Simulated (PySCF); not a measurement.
Intended: C₂H₂N (SMILES [CH2]C#N), doublet, at a GFN2-xTB geometry, MN15/cc-pVDZ in PySCF.

PySCF was given this input:
```python
from pyscf import gto, scf, dft

mol = gto.Mole()
mol.atom = '''
C     0.00630437   -0.31862993   -2.19594018
C    -0.00096743    0.04889532    0.33697772
N    -0.00720949    0.36437601    2.51121383
H     1.76183589   -0.47066350   -3.20666900
H    -1.74339102   -0.46156077   -3.21805304
'''
mol.basis = 'cc-pvdz'
mol.spin = 1
mol.verbose = 4
mol.build()

mf = dft.UKS(mol)
mf.xc = 'mn15'
mf.kernel()
mf.analyze()
```

What the program printed (banner, timings and long lists left out):

```
PySCF version 2.14.0

[INPUT] verbose = 4
[INPUT] num. atoms = 5
[INPUT] num. electrons = 21
[INPUT] charge = 0
[INPUT] spin (= nelec alpha-beta = 2S) = 1
[INPUT] symmetry False subgroup None
[INPUT] Mole.unit = angstrom
[INPUT] Symbol           X                Y                Z      unit          X                Y                Z       unit  Magmom
[...]
nuclear repulsion = 28.3256651930211
number of shells = 21
number of NR pGTOs = 92
number of NR cGTOs = 52
basis = cc-pvdz
ecp = {}

******** <class 'pyscf.dft.uks.UKS'> ********
method = UKS
initial guess = minao
damping factor = 0
level_shift factor = 0
DIIS = <class 'pyscf.scf.diis.CDIIS'>
diis_start_cycle = 1
diis_space = 8
diis_damp = 0
SCF conv_tol = 1e-09
SCF conv_tol_grad = None
SCF max_cycles = 50
direct_scf = True
direct_scf_tol = 1e-13
number electrons alpha = 11  beta = 10
XC library pyscf.dft.libxc version 7.1.2
    S. Lehtola, C. Steigemann, M. J. T. Oliveira, and M. A. L. Marques,  SoftwareX 7, 1–5 (2018)
XC functionals = mn15
    H. S. Yu, X. He, S. L. Li, and D. G. Truhlar,  Chem. Sci. 7, 5032–5051 (2016)
    H. S. Yu, X. He, S. L. Li, and D. G. Truhlar,  Chem. Sci. 7, 5032–5051 (2016)
radial grids:
    Treutler-Ahlrichs [JCP 102, 346 (1995); DOI:10.1063/1.469408] (M4) radial grids

becke partition: Becke, JCP 88, 2547 (1988); DOI:10.1063/1.454033
pruning grids: <function nwchem_prune>
grids dens level: 3
symmetrized grids: False
atomic radii adjust function: <function treutler_atomic_radii_adjust>
small_rho_cutoff = 0
Set gradient conv threshold to 3.16228e-05
tot grids = 61760
init E= -130.443807684398

cycle= 1 E= -130.198462407739  delta_E= 0.245  |g|= 1.06  |ddm|= 1.32
cycle= 2 E= -118.953447296995  delta_E= 11.2  |g|=  2.7  |ddm|= 2.84
cycle= 3 E= -130.979328557011  delta_E=  -12  |g|= 0.376  |ddm|= 2.48
cycle= 4 E= -130.442243812449  delta_E= 0.537  |g|= 0.971  |ddm|=    1
cycle= 5 E= -131.078995775339  delta_E= -0.637  |g|= 0.13  |ddm|= 0.699
cycle= 6 E= -131.089970662313  delta_E= -0.011  |g|= 0.102  |ddm|= 0.151
cycle= 7 E= -131.078029455446  delta_E= 0.0119  |g|= 0.221  |ddm|= 0.136
cycle= 8 E= -131.091481534312  delta_E= -0.0135  |g|= 0.0583  |ddm|= 0.187
cycle= 9 E= -131.095643962043  delta_E= -0.00416  |g|= 0.0271  |ddm|= 0.0841
cycle= 10 E= -131.096581225747  delta_E= -0.000937  |g|= 0.0289  |ddm|= 0.0202
cycle= 11 E= -131.094534607746  delta_E= 0.00205  |g|= 0.0181  |ddm|= 0.12
cycle= 12 E= -131.09711650565  delta_E= -0.00258  |g|= 0.0156  |ddm|= 0.115
[...]
converged SCF energy = -131.103256375036  <S^2> = 1.5774762  2S+1 = 2.7036836
Total Energy =                        -131.103256375035784
[...]
spin_pop of  0 C 2px      -0.52125
spin_pop of  0 C 2py      -0.07351
spin_pop of  0 C 2pz      -0.56529
spin_pop of  0 C 3px      -0.00050
spin_pop of  0 C 3py      -0.00070
spin_pop of  0 C 3pz      -0.00077
spin_pop of  0 C 3dxy      0.00000
spin_pop of  0 C 3dyz      0.00002
spin_pop of  0 C 3dz^2     0.00006
spin_pop of  0 C 3dxz      0.00010
spin_pop of  0 C 3dx2-y2    0.00036
spin_pop of  1 C 1s       -0.00000
spin_pop of  1 C 2s        0.00387
spin_pop of  1 C 3s       -0.00001
spin_pop of  1 C 2px       0.21236
spin_pop of  1 C 2py       0.05801
spin_pop of  1 C 2pz       0.17265
spin_pop of  1 C 3px       0.00153
spin_pop of  1 C 3py      -0.00018
spin_pop of  1 C 3pz      -0.00001
spin_pop of  1 C 3dxy     -0.00000
spin_pop of  1 C 3dyz     -0.00000
spin_pop of  1 C 3dz^2     0.00019
spin_pop of  1 C 3dxz     -0.00006
spin_pop of  1 C 3dx2-y2    0.00002
spin_pop of  2 N 1s       -0.00000
spin_pop of  2 N 2s       -0.00423
spin_pop of  2 N 3s       -0.00003
spin_pop of  2 N 2px      -0.22140
spin_pop of  2 N 2py       0.02124
spin_pop of  2 N 2pz       0.62129
spin_pop of  2 N 3px       0.00078
spin_pop of  2 N 3py      -0.00001
spin_pop of  2 N 3pz       0.00046
spin_pop of  2 N 3dxy      0.00000
spin_pop of  2 N 3dyz      0.00000
spin_pop of  2 N 3dz^2     0.00017
spin_pop of  2 N 3dxz      0.00003
spin_pop of  2 N 3dx2-y2    0.00002
spin_pop of  3 H 1s        0.62920
spin_pop of  3 H 2s        0.00416
spin_pop of  3 H 2px      -0.00005
spin_pop of  3 H 2py      -0.00001
spin_pop of  3 H 2pz      -0.00003
spin_pop of  4 H 1s        0.62919
spin_pop of  4 H 2s        0.00416
spin_pop of  4 H 2px      -0.00005
spin_pop of  4 H 2py      -0.00001
spin_pop of  4 H 2pz      -0.00003
 ** Mulliken Spin Density (per atom)  **
spin density of  0 C =     -1.13320
spin density of  1 C =      0.44838
spin density of  2 N =      0.41829
spin density of  3 H =      0.63327
spin density of  4 H =      0.63326
 ** Mulliken pop alpha/beta on meta-lowdin orthogonal AOs **
 ** Mulliken pop       alpha | beta **
In total            11.00000 | 10.00000
 ** Mulliken atomic charges   ( Nelec_alpha | Nelec_beta ) **
charge of  0C =      0.03835  (     2.41422      3.54742 )
charge of  1C =      0.03984  (     3.20427      2.75589 )
charge of  2N =     -0.11901  (     3.76865      3.35036 )
charge of  3H =      0.02041  (     0.80643      0.17316 )
charge of  4H =      0.02041  (     0.80643      0.17316 )
Dipole moment(X, Y, Z, Debye):  0.00727, -0.36733, -2.53152
```

Q: Why isn't this the intended calculation, and what should change?

A: Coordinates in bohr were typed where the program reads ångström. The run ends without an error, but with the wrong result: -131.10326 Eh against -131.93327 Eh for the correct input (520.8 kcal/mol). Signs: nuclear repulsion 28.33 Eh in place of 53.53 Eh; <S^2> 1.58 in place of 0.77. Mend: convert the coordinates to ångström or declare the unit.
```diff
 mol.atom = '''
-C     0.00630437   -0.31862993   -2.19594018
-C    -0.00096743    0.04889532    0.33697772
-N    -0.00720949    0.36437601    2.51121383
-H     1.76183589   -0.47066350   -3.20666900
-H    -1.74339102   -0.46156077   -3.21805304
+    C     0.00333613   -0.16861170   -1.16204150
+    C    -0.00051194    0.02587429    0.17832093
+    N    -0.00381510    0.19281948    1.32887713
+    H     0.93232340   -0.24906440   -1.69689616
+    H    -0.92256280   -0.24424744   -1.70292033
 '''
```
